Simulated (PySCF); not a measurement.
**Unknown compound**

An unknown has the formula C₆H₇F₂NSi. Its calculated NMR data are:

1H NMR (400 MHz, computed): δ 6.32 (m, 1H), 6.29 (br s, 1H), 6.05 (br s, 1H), 5.45 (m, 1H), 5.23 (m, 1H), 3.31 (m, 1H), 3.27 (m, 1H).

13C{1H} NMR (computed): δ 150.6 (C), 140.7 (CH2), 125.1 (C), 123.0 (CH), 43.0 (CH2), 26.5 (C).

- σ from GIAO-PBE0/pcSseg-1
- GFN2-xTB geometry
- program: PySCF 2.14.0 with density-fitted response routines
- gas phase, one conformer, non-relativistic Hamiltonian

Referencing at the same level of theory: 1H (σ = 31.72 ppm), 13C (σ = 186.93 ppm) against TMS.

Propose a structure and justify it.

## Answers


The formula gives 4 degrees of unsaturation (1 ring in the answer). 6 carbon signals for 6 carbons: no two carbons are equivalent. Carbon types of the structure: 3 × C, 1 × CH, 2 × CH2, leaving 2 H on heteroatoms. δC 150.6: fully substituted alkene carbon; an sp2 carbon of a C=C bond. δC 140.7: terminal =CH2 carbon; the olefinic region. δC 125.1: nitrile carbon; C≡N carbons fall here, among the sp2 signals but without a proton. δC 123.0: sp3 CH bonded to 2 F; 2 electronegative neighbours deshield it. δC 43.0: allylic sp3 CH2; a saturated carbon with 2 carbon neighbours and no heteroatom attached. δH 6.32: hydrogen on an sp3 CH bonded to 2 F; its carbon carries F, hence the downfield position. δH 6.29, 6.05: hydrogen on a terminal =CH2 carbon; attached to an sp2 carbon and in the plane of the double bond.

The compound is `C=C1C[C@@](C#N)(C(F)F)[SiH2]1`.

The shifts were computed for this structure.

Splittings by 19F in the carbon and heteronuclear signals aren't shown, as no couplings were computed. Shifts are as computed. Against solution values, carbons near 30 ppm lie about +3 ppm off and those near 130 ppm about +5 ppm. Of 1211 compounds with measured shifts, 218 miss one by over three times the rms of a fit or turn the order of signals round; such compounds aren't used in these exercises. Multiplicities follow the n + 1 count of equivalent neighbours, as no J values were calculated; m marks all less simple cases, F and P coupling included.

The PBE0/pcSseg-1 NMR shielding run behind this (17 atoms in its input) took 77 s of wall time on one thread of Arm Neoverse N1, with a peak memory of 0.94 GiB. The host was shared, so the time is rough.
